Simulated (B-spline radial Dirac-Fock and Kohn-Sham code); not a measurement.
## Rn³⁹⁺: L3-M45M45 lines in intermediate coupling

System: radon as Rn³⁹⁺ in the configuration 1s2 2s2 2p6 3s2 3p6 3d10 4s2 4p6 4d10 4f1.

Method: relaxed Dirac-Fock hole states (ΔSCF) with Breit and QED corrections and a finite nucleus. Computed with a radial finite-basis atomic code. The two-hole levels come from diagonalising the Coulomb interaction among the jj configurations; intensities are independent-particle Coulomb rates. Kinetic energies are from the vacuum level. Electron correlation is not included. Open outer shells are spectators and are not coupled to the holes.

| kinetic energy (eV) | J | leading jj holes (weight) | leading LS term (weight) | intensity (%) |
| --- | --- | --- | --- | --- |
| 6795.6 | 0 | M4M4 (0.99) | ³P0 (0.53) | 0.5 |
| 6824.2 | 2 | M4M4 (1.00) | ³F2 (0.63) | 2.7 |
| 6943.2 | 4 | M4M5 (1.00) | ¹G4 (0.85) | 47.5 |
| 6944.5 | 1 | M4M5 (1.00) | ³P1 (1.00) | 0.5 |
| 6949.8 | 2 | M4M5 (1.00) | ³P2 (0.51) | 6.0 |
| 6961.4 | 3 | M4M5 (1.00) | ³F3 (1.00) | 7.9 |
| 7054.6 | 0 | M5M5 (0.99) | ¹S0 (0.53) | 1.5 |
| 7078.6 | 2 | M5M5 (1.00) | ¹D2 (0.49) | 8.0 |
| 7088.8 | 4 | M5M5 (1.00) | ³F4 (0.85) | 25.2 |

The strongest line, by its leading LS label ¹G4, lies at 6943.2 eV. The mean weight of the leading component is 1.00 in jj and 0.71 in LS coupling, so jj labels describe these levels better.
